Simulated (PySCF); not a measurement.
## Computed structure and properties of Pr(CN)3

System: Pr(CN)3 (singlet in the valence; each metal's 4f electrons, 2 of them, lie in its core potential, out of spins and levels); start: template (D3h). Method: PySCF 2.14.0, RKS PBE0, Pr lcecp-1-SVP with ECP48, C def2-SVP, N def2-SVP; non-relativistic Hamiltonian with scalar-relativistic core potentials where named; density fitting; no spin-orbit coupling.

Input of the relaxation:

```python
mol = gto.M(atom='''
Pr    -0.00000     0.00000    -0.00000
C      2.52221    -0.00001    -0.00000
N      3.69224    -0.00001    -0.00000
C     -1.26110     2.18430     0.00000
N     -1.84611     3.19757     0.00000
C     -1.26111    -2.18429    -0.00000
N     -1.84612    -3.19757    -0.00000''',
    basis={'Pr': 'lcecp-1-SVP', 'C': 'def2-SVP', 'N': 'def2-SVP'},
    ecp={'Pr': 'lcecp-1-SVP'},
    charge=0, spin=0)
mf = dft.RKS(mol, xc='PBE0')
mf.grids.atom_grid = (50, 194)  # f atoms: unpruned, at least (60, 302)
mf = mf.density_fit()  # fitting sets: Pr AutoAux, C def2-universal-JKFIT, N def2-universal-JKFIT
mf.conv_tol = 1e-08; mf.max_cycle = 55
mf.kernel(dm0)  # dm0: converged density of the start geometry
# quasi-Newton relaxation in Cartesian coordinates to a largest gradient under 0.00045 Eh/bohr, steps kept in the point group
```

Run from Python with OMP_NUM_THREADS=2; the lines above give its settings. Where DIIS fails, smearing, a level shift and second-order steps follow.
It took 24 s on 2 threads of Arm Neoverse V2 (shared host), from the converged density of the start.

Course of the relaxation:

```
step  energy above end (eV)  largest force component within the symmetry (eV/Å)
   0                 0.0949                                               0.384
   1                 0.0318                                               0.573
   2                 0.0071                                               0.749
   3                 0.0004                                               0.178
   4                 0.0000                                               0.017
   5                 0.0000                                               0.002
```

Relaxed geometry (D3h):

```xyz
7

Pr    0.0000    0.0000    0.0000
C     2.4430    0.0000    0.0000
N     3.6100    0.0000    0.0000
C    -1.2215    2.1157    0.0000
N    -1.8050    3.1264    0.0000
C    -1.2215   -2.1157    0.0000
N    -1.8050   -3.1264    0.0000
```

```tsv
contact	Å
Pr1–C2 (CN)	2.443
Pr1–C4 (CN)	2.443
Pr1–C6 (CN)	2.443
```

On the finer grid (75, 302):

* HOMO: -9.62 eV
* LUMO: -3.68 eV
* Dipole about the centre of mass: 0.00 D
* Set of Mulliken populations of Pr1 outside the core potential: s 2.20, p 6.18, d 1.10, f 0.05
* D3(BJ) dispersion energy (not in the energies): -0.157 eV

```json
{"atom": "Pr1", "Mulliken (e)": "1.47", "Löwdin (e)": "0.96", "spin (e)": "0.00"}
{"atom": "C2", "Mulliken (e)": "-0.39", "Löwdin (e)": "-0.29", "spin (e)": "0.00"}
{"atom": "N3", "Mulliken (e)": "-0.10", "Löwdin (e)": "-0.03", "spin (e)": "0.00"}
{"atom": "C4", "Mulliken (e)": "-0.39", "Löwdin (e)": "-0.29", "spin (e)": "0.00"}
{"atom": "N5", "Mulliken (e)": "-0.10", "Löwdin (e)": "-0.03", "spin (e)": "0.00"}
{"atom": "C6", "Mulliken (e)": "-0.39", "Löwdin (e)": "-0.29", "spin (e)": "0.00"}
{"atom": "N7", "Mulliken (e)": "-0.10", "Löwdin (e)": "-0.03", "spin (e)": "0.00"}
```

The 4f levels lie in the core potential and are missing. Their spin isn't counted.

On the grid (50, 194), as all that follows. Harmonic modes: 1 unstable but soft, so probably a saddle point, though modes this soft are near the noise (counted below −25 cm⁻¹); lowest -32 cm⁻¹ (negative: unstable), highest 2279 cm⁻¹, zero-point energy 0.550 eV.

Taking off one CN (charge -1, singlet; the rest: singlet) in vacuum, both parts rigid, costs 8.52 eV; the small basis without counterpoise inflates it. Most of it is the attraction of opposite charges; other ways to part are cheaper, and one spin state was tried for the rest.

Rigid scan of CN along the line from its metal:

distance to C2 (Å), energy (eV) and a bar:
```
     2.14      0.634 ######
     2.24      0.250 ##
     2.34      0.056 #
     2.44      0.000 
     2.54      0.044 
     2.64      0.159 ##
     2.84      0.518 #####
     3.14      1.192 ############
     3.54      2.086 #####################
     4.04      3.021 ##############################
```

One start shape was tried, so this needn't be the lowest isomer.

An lcecp potential fixes the number of 4f electrons, so in runs with it no electron can move into or out of that shell.
